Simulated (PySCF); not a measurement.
Ligands exchanged one at a time, In OCH3-N(CH3)2. Isolated molecules, 0 K electronic values unless said otherwise. One relaxed conformer stands for each flexible species; it need not be the lowest. Strings in code marks are SMILES.

Computed with PBE-D3(BJ)/def2-TZVP // PBE0-D4/def2-SVP run with PySCF. All candidates: neutral, multiplicity 1. Excitations are Tamm–Dancoff values on a coarser integration grid. The basis has no diffuse functions, so Rydberg states are missing or too high.

```yaml
HOMO–LUMO gap: 2.53 eV
LUMO: -2.41 eV
S1 excitation (TDA): 2.69 eV
```

Problem. Name which member has these values.
(A) `C[N](C)[In]([N](C)C)[N](C)C`
(B) `C[O][In]([O]C)[O]C`
(C) `C[O][In]([O]C)[N](C)C`
(D) `C[O][In]([N](C)C)[N](C)C`

Solution. C, `C[O][In]([O]C)[N](C)C`. The others give `C[N](C)[In]([N](C)C)[N](C)C`: 2.78 eV, -1.61 eV, 2.94 eV; `C[O][In]([N](C)C)[N](C)C`: 2.57 eV, -1.98 eV, 2.74 eV; `C[O][In]([O]C)[O]C`: 3.19 eV, -2.88 eV, 3.30 eV
